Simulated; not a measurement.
Question: Charge is removed step by step from the 7s up level of Pu+, starting from [Rn] 5f6 7s(up 1, down 0). Level of theory: scalar-relativistic Kohn-Sham, r2SCAN, spin-polarised, spherical densities, finite nucleus; open shells are filled with parallel spins first (spin-orbit coupling, left out, can overturn this in heavy ions); meta-GGA in the generalised Kohn-Sham scheme; Fermi nuclear charge, rms radius 5.8948 fm (a radial shooting solver on a logarithmic mesh with Libxc functionals). At the starting occupation the eigenvalue is -9.418 eV. Estimate the energy to remove one whole electron from this level, the eigenvalue at the end, and how far E(n) bends from a straight line.

Answer: Delta-SCF 11.776 eV; final eigenvalue -14.086 eV; the deviation from the straight line is -0.587 eV at 0.5 electron removed, the largest on the grid computed. Slater's transition state (half an electron removed) gives 11.785 eV. Integrating minus the eigenvalue over the occupation (Janak's theorem) gives 11.786 eV. In this scalar-relativistic scheme the density is built from large components alone, so the theorem holds only approximately. The mean slope of the eigenvalue, de/dn, is 4.67 eV per electron. Ionisation energy of Pu+ in the NIST Atomic Spectra Database: 11.5 eV (semi-empirical).

Time and hardware: 11 timed runs behind this took 0.28 to 0.33 s of wall time each (median 0.31 s), on one thread (processor not recorded).
